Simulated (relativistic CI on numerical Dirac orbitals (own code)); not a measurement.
## What each ingredient does to the levels of Ts⁹⁸⁺

Base calculation: Dirac-Coulomb-Breit CI, KLI orbitals optimised for each configuration, a model potential for QED, unscaled Slater integrals.

CI space (outside the closed core [Ne]): 3s2 3p6 3d, 3s2 3p5 3d2, 3s 3p6 3d2, 3s2 3p6 4s, 3s2 3p6 4p, 3s2 3p6 4d, 3s2 3p5 3d 4s, 3s2 3p6 4f, 3s2 3p5 3d 4p, 3p6 3d3, 3p5 3d4, 3p5 3d3 4s. Double excitations out of closed p, d and f shells are left out; levels of such configurations are missing from the list, as are those of other unlisted configurations, and high levels can miss mixing partners. These lack a partner that the ground configuration has and come out too high: 3s2 3p5 3d 4p.

Variants: (1) valence Slater integrals scaled by 0.9; (2) QED terms removed; (3) one mean potential for all configurations. Shifts of the energy above 3s2 3p6 3d 2D_3/2, in eV, for the lowest level and the first level of each name with at least 55 % of one term (blank where a level changes its place among those of its configuration and J or its character, or is not in the variant):

| Level | Base | Δ(1) | Δ(2) | Δ(3) |
| --- | --- | --- | --- | --- |
| 3s2 3p6 3d 2D_3/2 | 0.00 | 0.00 | 0.00 | 0.00 |
| 3s2 3p5 3d2 4D°_1/2 | 480.79 | +3.79 | +7.43 | -1.43 |
| 3s2 3p6 3d 2D_5/2 | 639.18 | 0.00 | -1.10 | -0.01 |
| 3s2 3p5 3d2 4G°_9/2 | 1100.13 | +3.62 | +6.37 | -1.43 |
| 3s2 3p5 3d2 2H°_11/2 | 1116.98 | +1.45 | +6.37 | -1.43 |
| 3s2 3p5 3d2 2G°_9/2 | 1150.69 | -1.49 | +6.37 | -1.43 |
| 3s2 3p5 3d2 2F°_5/2 | 1196.44 | -5.82 | +6.37 | -1.44 |
| 3s2 3p5 3d2 2P°_1/2 | 1206.43 | -6.64 | +6.37 | -1.44 |
| 3s2 3p5 3d2 4G°_11/2 | 1735.79 | +2.55 | +5.30 | -1.43 |
| 3s 3p6 3d2 4F_3/2 | 4677.96 | +2.35 | +29.81 | -1.44 |
| 3s2 3p5 3d2 2H°_9/2 | 4892.63 | +0.51 | +8.35 | -1.42 |
| 3s 3p6 3d2 4F_7/2 | 5310.03 | +2.69 | +28.75 | -1.43 |
| 3s 3p6 3d2 4F_5/2 | 5315.93 | +2.20 | +28.75 | -1.43 |
| 3s 3p6 3d2 4P_3/2 | 5329.72 | +1.15 | +28.75 | -1.43 |
| 3s 3p6 3d2 2G_9/2 | 5338.09 | -0.54 | +28.75 | -1.43 |
| 3s 3p6 3d2 2G_7/2 | 5356.44 | -2.09 | +28.75 | -1.43 |
| 3s 3p6 3d2 2P_3/2 | 5364.34 | -2.37 | +28.75 | -1.43 |
| 3s 3p6 3d2 2P_1/2 | 5375.54 | -3.29 | +28.75 | -1.43 |
| 3s2 3p6 4s 2S_1/2 | 5586.61 | +0.36 | -11.97 | -2.09 |
| 3s2 3p6 4p 2P°_1/2 | 5757.09 | +0.22 | -4.24 | -2.13 |

At this charge energies of transitions that change n are usually good to better than 1 %, and those within a shell (Δn = 0) to a few per cent.

Ionisation energy from the two ground configurations alone: base 16477 eV.

LS names give the leading component of a level, which can be under half, so a name can repeat, a term be missing and a line seem to break the LS rules.

Timing: 4 timed runs behind this took 0.28 to 0.51 s of wall time each, on one thread of Arm Neoverse V2. The hosts were shared with other jobs.
